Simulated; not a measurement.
Coulomb parameter of the 5f shell of the californium ion Cf2+ in the model configuration [Rn] 5f8.5 6d1.5, as a second difference U = [E(n + 0.25) + E(n - 0.25) - 2 E(n)] / (0.25)^2 with all orbitals relaxed. "Bare": the charge of the atom changes with n. "Screened": the 6d shell takes up the change at fixed total charge, which measures U(5f,5f) + U(6d,6d) - 2 U(5f,6d). Method: scalar-relativistic Kohn-Sham, SCAN, spin-unpolarised, spherical densities, finite nucleus; meta-GGA in the generalised Kohn-Sham scheme; Fermi nuclear charge, rms radius 5.84 fm (estimated from 0.836 A^(1/3) + 0.57 fm); computed with a radial shooting solver on a logarithmic mesh with Libxc functionals.

| case | configuration | E - E(n) (eV) |
|---|---|---|
| start | [Rn] 5f8.5 6d1.5 | 0.000 |
| bare +0.25 | [Rn] 5f8.75 6d1.5 | -5.748 |
| bare -0.25 | [Rn] 5f8.25 6d1.5 | 6.635 |
| screened +0.25 | [Rn] 5f8.75 6d1.25 | -2.279 |
| screened -0.25 | [Rn] 5f8.25 6d1.75 | 2.463 |

U(bare) = 14.198 eV, U(screened by 6d) = 2.952 eV, against the Slater integral F0(5f,5f) = 22.202 eV with frozen orbitals.

Cost: 5 timed runs behind this took 0.15 to 0.16 s of wall time each (median 0.15 s), on one thread (processor not recorded).
